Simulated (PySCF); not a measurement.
# Ionisation energy of At⁶³⁺ by level of theory

At⁶³⁺ [Ar] 3d4 (5D) → At⁶⁴⁺ [Ar] 3d3 (4F), as a difference of total energies. Calculation: PySCF 2.14, in an even-tempered Gaussian basis (17 s from 18 bohr⁻², ratio 2.5; 13 p from 24 bohr⁻², ratio 2.5; 7 d from 24 bohr⁻², ratio 2.5; 4 f from 87 bohr⁻², ratio 2.7; 3 g from 130 bohr⁻², ratio 2.7); the spin-free X2C one-electron Hamiltonian (Gaussian nucleus). Correlated levels: outer shells: [Ne] frozen; virtual orbitals above 40 to 60 times the deepest correlated orbital energy dropped. The calculations carry no spin-orbit coupling.

| method | ionisation energy (eV) |
| --- | --- |
| UHF | 7000.6 |
| MP2 (outer shells) | 7000.9 |
| SCS-MP2 (outer shells) | 7000.4 |
| CCSD (outer shells) | 7000.8 |
| CCSD(T) (outer shells) | 7000.8 |

Spin-orbit coupling is strong in these open shells (close to jj coupling). The scalar numbers leave it out and a first-order estimate fails, so it can dominate the gap to the real levels.

Breit and QED terms and the two-electron picture change are absent.

For comparison: 7068 ± 19 eV (theoretical estimate listed by NIST; NIST Atomic Spectra Database, ionization energies).
